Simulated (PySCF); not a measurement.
# A survey of 17O NMR shifts

- GFN2-xTB geometry
- shieldings: GIAO PBE0/pcSseg-1
- run in PySCF
- non-relativistic, equivalent nuclei averaged, in vacuum, a single conformation

Shieldings were converted by a linear fit to measured shifts: 17O (scatter 10.7 ppm rms, 12.2 ppm with the 3 outliers that the fit left out vs liquid water, solution or neat liquid). Occasional misses reach two or three times the rms, and more in compound classes unlike the fitted ones.

Question: Give the 17O shifts of `FC(F)(F)[C@@H]1CCO1`, `C=C/P=P/c1ccco1`, `OCc1cccs1`, `O=CCCC(F)(F)F`, `CCC(=O)C(F)(F)F`.

Answer: 
| compound | environment | δ (ppm) |
| --- | --- | --- |
| FC(F)(F)[C@@H]1CCO1 | ether oxygen | -10.9 |
| C=C/P=P/c1ccco1 | aromatic ring oxygen | 253.6 |
| OCc1cccs1 | alcohol oxygen | 27.3 |
| O=CCCC(F)(F)F | aldehyde oxygen | 586.3 |
| CCC(=O)C(F)(F)F | ketone oxygen | 559.7 |

Question: Match the shifts 673.4, 572.1, 239.1, 27.3, -10.9 ppm to `O=c1cc1F`, `FC(F)(F)[C@@H]1CCO1`, `O=C1CCC(Cl)(Cl)C1`, `O=CC1=CC1`, `OCc1cccs1`.

Answer: 673.4: O=CC1=CC1 (aldehyde oxygen); 572.1: O=C1CCC(Cl)(Cl)C1 (ketone oxygen); 239.1: O=c1cc1F (carbonyl oxygen); 27.3: OCc1cccs1 (alcohol oxygen); -10.9: FC(F)(F)[C@@H]1CCO1 (ether oxygen).

Run times: 10 timed runs behind this (PBE0/pcSseg-1 NMR shielding; inputs of 6 to 15 atoms) took 6.4 to 39 s of wall time each (median 20 s), on one thread of various Arm Neoverse and Intel Xeon processors (where recorded). Some hosts were shared with other jobs, which can slow a run.
